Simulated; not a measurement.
Species: the vanadium ion V4+. Configuration: [Ne] 3s2 3p5 3d1 4p1 (not the ground configuration). Calculated with a radial shooting solver on a logarithmic mesh with Libxc functionals: scalar-relativistic Kohn-Sham, PBEsol, spin-polarised, spherical densities, finite nucleus; open shells are filled with parallel spins first; Fermi nuclear charge, rms radius 3.6002 fm.

X-ray form factor f0, the Fourier transform of the density (f0(0) = 19):

sin(theta)/lambda (1/angstrom),f0 (electrons)
0.05,18.717
0.1,17.953
0.15,16.896
0.2,15.730
0.25,14.567
0.3,13.450
0.4,11.417
0.5,9.739
0.6,8.473
0.8,6.918
1,5.961
1.25,4.924
1.5,3.954
2,2.510

Timing: the run behind this needed 0.12 s (wall time) on one thread of Arm Neoverse V2. The host was shared, so the time is rough.
